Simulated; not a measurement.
A made-up structure of CHBOS, singlet:

```
5
angstrom
S -2.1554 -0.6555 0.1618
C -0.6517 -0.1766 0.0450
B 0.5862 -0.8756 0.1464
O 0.6779 0.4600 -0.0967
H 1.3885 1.1070 -0.2279
```

It is relaxed with PBE-D4/def2-SVP and then PBE0-D4/def2-TZVP. Atoms count as bonded within 1.22 times the sum of their covalent radii (H–H: 0.88 Å). The end point is not checked to be a true minimum.

Q: Does its bonding change? (A judgement: the text doesn't fix the answer.)

A: Computed: Yes. Formed: none; broken: C2–O4.

Where it ends: The first stage lowers the energy by 5.60 eV in 16 steps. It ends as CHBOS ([OH][B][C][S]):
```
5
angstrom
S -2.5157 -1.1088 0.0406
C -1.0731 -0.4977 0.1288
B 0.1931 0.0530 0.1099
O 1.4018 0.5514 0.2749
H 1.8394 0.8614 -0.5257
```

Labels in which every atom is bracketed show which atoms are joined, not bond orders.

For scale, one of the runs: PBE0-D4/def2-TZVP relaxation, 136 basis functions, launched by `dft run in.yaml --threads 2 --pin off --events-out ev --progress --plain --max-ram 4352MiB`. The run took about 29 s on 2 CPU threads of an Arm Neoverse V1 (shared host).
